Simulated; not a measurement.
The gradient vanishes at this geometry of CH4B2 (point group Cs).

```xyz
7

C     -0.5814    -0.0475     0.0443
B     -1.4200     0.9784    -0.7487
B      0.9639    -0.0563     0.0314
H     -1.0540    -0.9577    -0.3878
H     -1.0345     0.1636     1.0387
H      1.5529    -0.6841    -0.8049
H      1.5731     0.6039     0.8271
```
Charge 0, spin multiplicity 1.

**Question.** Is this stationary point a minimum or a saddle point for PBE/def2-TZVP, restricted? Give the evidence from the Hessian.

**Answer.** Minimum. Vibrational wavenumbers (cm⁻¹): 224, 254, 566, 702, 709, 876, 999, 1016, 1100, 1202, 1313, 2541, 2628, 2885, 2950. Another start of this set ends 2.94 eV lower at this level (bonds 1 B–B, 2 B–C, 4 B–H, 1 C–H; C2v).
